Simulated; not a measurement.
`NC[SeH]` + `O[SiH2]F` → `F[SiH2]OC[SeH]` + NH₃  (substitution at a C–N bond)

Computed with an electronic-structure code on PBE0-D4/def2-TZVP structures; ΔE is electronic, products minus reactants. CCSD(T)/CBS is the MP2 limit (def2-TZVPP, def2-QZVPP) plus CCSD(T) − MP2 in def2-TZVPP, frozen cores. This one scheme is used for every species. For Se outer-core shells are correlated without core-valence functions, which leaves a few kJ/mol of doubt a bond. Scalar relativity is left out up to krypton. Each species was taken in one conformer, which may not be the lowest.

| species | CCSD(T)/CBS(def2) energy (Eh) |
| --- | --- |
| `NC[SeH]` | -2496.45127 |
| `O[SiH2]F` | -465.96250 |
| `F[SiH2]OC[SeH]` | -2905.90224 |
| NH₃ | -56.50880 |

**Question.** Work out ΔE.

**Answer.** ΔE = (-2905.90224) + (-56.50880) − (-2496.45127) − (-465.96250) = 0.00273 Eh = +7.2 kJ/mol.

**Question.** What do rigid-rotor, harmonic-oscillator terms from PBE0-D4/def2-TZVP frequencies (298.15 K, 1 bar) make of the CCSD(T)/CBS value? (Estimate.)

**Answer.** Computed: ΔZPE = -2.2 kJ/mol, ΔH = +7.2 kJ/mol, ΔS = -19 J/(mol·K), ΔG = +12.7 kJ/mol. Modes under 50 cm⁻¹ make the entropy rough.

Largest T1 diagnostic among the species: 0.011.

The D4 term adds −7.6 kJ/mol with B3LYP and −4.4 kJ/mol with PBE0; it sums over pairs of atoms, weighted by their polarisabilities, and B3LYP, whose exchange is more repulsive, gets the larger term. Leaving LDA and LC-ωPBE aside and taking each functional with its dispersion term where it has one, the values, not all of them listed here, spread over 11.7 kJ/mol, from BLYP-D4 to PBE-QIDH. From r2SCAN to r2SCAN0 (25 % exact exchange), in def2-TZVPP and without D4, ΔE moves by +3.1 kJ/mol.

B3LYP here is the variant with VWN-RPA as its local correlation; programs differ in this.

Wall times of runs on species here (4 to 10 atoms): BLYP-D4/def2-TZVPP single point (4 runs), 0.46 to 2.4 s each; LC-wPBE/def2-TZVPP single point (3 runs), 0.75 to 2.9 s each; PBE0-D4/def2-TZVP relaxation (4 runs), 2.4 to 52 s each; PBE0-D4/def2-TZVP vibrational analysis (4 runs), 7.5 s to 2.2 min each. They ran on 2 to 4 threads of various AMD EPYC, Arm Neoverse and Intel Xeon processors (where recorded). Some hosts were shared, so the times are rough. The program was a development build.
